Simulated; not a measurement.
Task: Ionisation of neutral protactinium, [Rn] 5f2 6d1 7s2, to [Rn] 5f2 7s2 as the strength of local exchange is varied. Calculated with a radial shooting solver on a logarithmic mesh with Libxc functionals: scalar-relativistic Kohn-Sham, Slater X-alpha exchange (alpha = 2/3 is LDA exchange), no correlation, spin-polarised, spherical densities, point nucleus; open shells are filled with parallel spins first (spin-orbit coupling, left out, can overturn this in heavy ions).

| alpha | E(Pa) (hartree) | exchange (hartree) | IE (eV) | -e of the level emptied (eV) | <r> of it (bohr) |
|---|---|---|---|---|---|
| 0.646 | -27168.9401 | -425.6165 | 4.717 | 1.877 (6d) | 3.373 |
| 0.667 | -27182.8876 | -439.6823 | 4.876 | 2.009 (6d) | 3.336 |
| 0.84 | -27298.0664 | -556.1008 | 6.294 | 3.226 (6d) | 3.074 |
| 0.928 | -27356.8439 | -615.6907 | 7.081 | 3.923 (6d) | 2.965 |
| ? | -27376.9108 | -636.0627 | 7.358 | 4.172 (6d) | 2.930 |

Which alpha was used in the last row?

Result: alpha = 0.958. NIST Atomic Spectra Database: 5.9 +/- 0.12 eV (semi-empirical). The Delta-SCF value meets it near alpha = 0.79. Open shells are spherical and high-spin; term and fine-structure splittings are not resolved. Spin-orbit splitting is averaged out at the scalar-relativistic level.

Cost: 10 timed runs behind this took 0.36 to 0.39 s of wall time each (median 0.37 s), on one thread (processor not recorded).
